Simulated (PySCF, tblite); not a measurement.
Compound: C4H2N2S.
SMILES: `C#CC1=CN=NS1`

Method used: B3LYP/def2-SVPD in PySCF (dipole) on a GFN2-xTB geometry, gas phase.

Take the most abundant isotopes and a rigid rotor. 

Question: What are A, B and C (MHz)?

Answer: Ia = 86.67, Ib = 274.47, Ic = 361.14 u·Å²; 505379 MHz·u·Å²/I gives A = 5831, B = 1841, C = 1399 MHz.

Question: Classify the top.

Answer: An asymmetric top; Ray's κ = -0.801.

Question: Is it planar, by Δ = Ic − Ia − Ib?

Answer: Planar: Δ = Ic − Ia − Ib = 0.00 u·Å². For a rigid frame Δ = −2 Σ m c², so it vanishes when all atoms lie in the ab plane; here none is more than 0.01 Å from it.

Question: Give the coordinates in the principal-axis frame, origin at the centre of mass.

Answer: The sense of each axis is arbitrary; atoms in the order of the calculation.
```
atom  mass (u)   a (Å)   b (Å)   c (Å)
  C1    12.000   3.092  -0.022  -0.001
  C2    12.000   1.894  -0.125   0.000
  C3    12.000   0.504  -0.224   0.000
  C4    12.000  -0.290  -1.359   0.000
  N5    14.003  -1.595  -1.084   0.000
  N6    14.003  -1.883   0.139  -0.001
  S7    31.972  -0.561   1.136   0.000
  H8     1.008   4.138   0.052  -0.001
  H9     1.008   0.055  -2.376   0.000
```

Question: List the rotational levels J(Ka,Kc) to J = 3 (MHz).

Answer: Above 0(0,0):
J = 1: 1(0,1) 3241, 1(1,1) 7230, 1(1,0) 7672
J = 2: 2(0,2) 9687, 2(1,2) 13270, 2(1,1) 14596, 2(2,1) 26564, 2(2,0) 26599
J = 3: 3(0,3) 19272, 3(1,3) 22308, 3(1,2) 24958, 3(2,2) 36287, 3(2,1) 36459, 3(3,1) 57360, 3(3,0) 57362

Question: Which lines would a microwave search look for?

Answer: The dipole components are |μa| = 3.46 D, |μb| = 0.26 D, |μc| = 0.00 D; the mirror of this Cs structure is the ab plane, so μc vanishes by symmetry and there are no c-type lines. The squared components, which scale the intensities, stand as 1.00 : 0.01 (a : b). Some lines, for components of 0.1 D or more:

| type | branch | J(Ka,Kc) | MHz | lower level (cm⁻¹) |
| --- | --- | --- | --- | --- |
| a | Q | 1(1,0) ← 1(1,1) | 442 | 0.241 |
| a | Q | 4(1,3) ← 4(1,4) | 4407 | 1.145 |
| b | Q | 1(1,0) ← 1(0,1) | 4432 | 0.108 |
| b | R | 5(1,4) ← 4(2,3) | 6645 | 1.642 |
| a | R | 3(1,2) ← 2(1,1) | 10362 | 0.487 |
| a | R | 4(3,2) ← 3(3,1) | 13027 | 1.913 |
| a | R | 4(3,1) ← 3(3,0) | 13038 | 1.913 |
| b | R | 5(3,3) ← 4(2,2) | 36964 | 1.659 |
| b | Q | 5(5,1) ← 5(4,2) | 37824 | 3.872 |
| b | R | 4(4,1) ← 3(3,0) | 42441 | 1.913 |
| b | R | 5(4,2) ← 4(3,1) | 45684 | 2.348 |
| b | R | 5(5,0) ← 4(4,1) | 54104 | 3.329 |

Question: Estimate the classical rotational partition function at 25 K, 50 K and 100 K.

Answer: Point group Cs, symmetry number σ = 1; q = (√π/σ)·√((kT/h)³/(ABC)), k/h = 20836.6 MHz/K: 5440 at 25 K, 15400 at 50 K, 43500 at 100 K.

Its GFN2-xTB frequencies are all real (lowest 133 cm⁻¹). Constants of a rigid frame at the computed geometry: no zero-point averaging, no centrifugal distortion. Quadrupole hyperfine structure (14N) is left out.

Time: 16 s of wall time; peak memory 0.73 GiB. Hardware: one thread, Arm Neoverse V1 (aarch64) (shared host). This is the B3LYP/def2-SVPD job that gave the dipole, with the excitations it also computed.
